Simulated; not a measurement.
`[AlH2][SiH2][SiH2]Cl` + `BN(C=C)[SiH2][SiH3]` → `BN([SiH2][SiH3])[SiH2]Cl` + `C=C[SiH2][AlH2]`  (redistribution)

Program: an electronic-structure code. Geometries: PBE0-D4/def2-TZVP. ΔE: electronic, gas phase. CBS: MP2 limit from def2 TZ/QZ plus the TZ coupled-cluster correction, frozen cores. Each species was taken in one conformer, which may not be the lowest. Close contacts that the SMILES don't draw, and that count in the energies: Cl···Al 2.53 Å in `[AlH2][SiH2][SiH2]Cl`.

```
             level  ΔE (kJ/mol)
SCS-MP2/def2-TZVPP        -73.2
CCSD(T)/def2-TZVPP        -61.1
```

**Question.** What does CCSD(T)/CBS give? (Best estimate.)

**Answer.** The calculation gave: -61.6 kJ/mol. The listed levels differ from it by -11.6, 0.5 kJ/mol.

Largest T1 diagnostic among the species: 0.014.

In def2-TZVPP, CCSD(T) changes the Hartree–Fock value by +36.5 kJ/mol (the triples alone add +6.6 kJ/mol) and MP2 changes it by +31.4 kJ/mol. The D4 term adds +3.8 kJ/mol with B3LYP and +1.6 kJ/mol with PBE0; it sums over pairs of atoms, weighted by their polarisabilities, and B3LYP, whose exchange is more repulsive, gets the larger term.

B3LYP here is the variant with VWN-RPA as its local correlation; programs differ in this.

CCSD(T)/CBS has its own doubt, a few kJ/mol and more with outer-core shells, so smaller differences from it don't rank the levels.

Wall-clock times of runs on species here: CCSD(T)/def2-TZVPP single point (4 runs), 21 s to 7.4 min each. They ran on 2 to 3 threads of various AMD EPYC and Arm Neoverse processors (where recorded), plus one NVIDIA H100 GPU for 2 of the runs. Some shared hosts and GPUs; development build.
